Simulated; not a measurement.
The numbers below are computed, except where a source is named.
Species: the actinium ion Ac8+. Configuration: [Hg] 6p1 (the NIST ground configuration).

Code: a radial shooting solver on a logarithmic mesh with Libxc functionals. Model: Dirac Kohn-Sham, BLYP, spin-unpolarised, spherical densities, finite nucleus; open shells fill j = l - 1/2 first; Fermi nuclear charge, rms radius 5.6697 fm.

Energy parts (hartree):
total: -25760.6170
kinetic: 30990.2022
electron-nucleus: -65695.5958
Hartree: 9393.2803
exchange-correlation: -448.5038

Orbitals (lengths in bohr, moments of r in powers of bohr; r(90%) holds 90 % of the orbital's charge):
| orbital | occ. | eigenvalue (hartree) | <r^4> | r(90%) | <r^2> | small-component weight |
|---|---|---|---|---|---|---|
| 1s1/2 | 2 | -3927.147 | 2.337e-07 | 0.0265 | 0.0002874 | 1.18e-01 |
| 2s1/2 | 2 | -727.1674 | 0.00003223 | 0.0938 | 0.004257 | 2.76e-02 |
| 2p1/2 | 2 | -701.1563 | 0.00001858 | 0.0815 | 0.002950 | 2.78e-02 |
| 2p3/2 | 4 | -581.7051 | 0.00003334 | 0.0945 | 0.004119 | 2.38e-02 |
| 3s1/2 | 2 | -183.9247 | 0.001150 | 0.228 | 0.02752 | 9.42e-03 |
| 3p1/2 | 2 | -171.9781 | 0.0009797 | 0.220 | 0.02479 | 9.39e-03 |
| 3p3/2 | 4 | -144.7036 | 0.001501 | 0.244 | 0.03097 | 8.22e-03 |
| 3d3/2 | 4 | -125.3265 | 0.0009597 | 0.219 | 0.02334 | 8.11e-03 |
| 3d5/2 | 6 | -119.6978 | 0.001086 | 0.226 | 0.02499 | 7.81e-03 |
| 4s1/2 | 2 | -48.30004 | 0.02382 | 0.484 | 0.1288 | 3.37e-03 |
| 4p1/2 | 2 | -42.94959 | 0.02446 | 0.488 | 0.1290 | 3.27e-03 |
| 4p3/2 | 4 | -35.95908 | 0.03626 | 0.538 | 0.1575 | 2.82e-03 |
| 4d3/2 | 4 | -27.30882 | 0.03901 | 0.550 | 0.1586 | 2.62e-03 |
| 4d5/2 | 6 | -26.01219 | 0.04360 | 0.566 | 0.1678 | 2.50e-03 |
| 4f5/2 | 6 | -14.67552 | 0.05025 | 0.586 | 0.1662 | 2.16e-03 |
| 4f7/2 | 8 | -14.34866 | 0.05310 | 0.594 | 0.1710 | 2.11e-03 |
| 5s1/2 | 2 | -13.04657 | 0.4546 | 1.01 | 0.5688 | 1.04e-03 |
| 5p1/2 | 2 | -11.02254 | 0.5562 | 1.06 | 0.6236 | 9.53e-04 |
| 5p3/2 | 4 | -9.43820 | 0.8264 | 1.17 | 0.7607 | 8.06e-04 |
| 5d3/2 | 4 | -6.45892 | 1.436 | 1.35 | 0.9802 | 6.29e-04 |
| 5d5/2 | 6 | -6.22416 | 1.606 | 1.39 | 1.037 | 5.98e-04 |
| 6s1/2 | 2 | -4.62845 | 8.299 | 2.08 | 2.459 | 2.94e-04 |
| 6p1/2 | 1 | -3.98008 | 11.49 | 2.26 | 2.884 | 2.55e-04 |
| 6p3/2 | 0 | -3.62724 | 16.02 | 2.46 | 3.416 | 2.23e-04 |

The highest occupied level is 6p1/2 at -108.30 eV. The density falls to 0.001 e/bohr^3 at r = 2.85 bohr. The electron density at the nucleus is 4.848e+06 e/bohr^3. Summed over all electrons, <r^2> = 29.03 bohr^2, which gives a Langevin (diamagnetic) susceptibility term of -23 x 10^-6 cm^3/mol.

Cost: the calculation behind this took 0.17 s on one thread (processor not recorded).
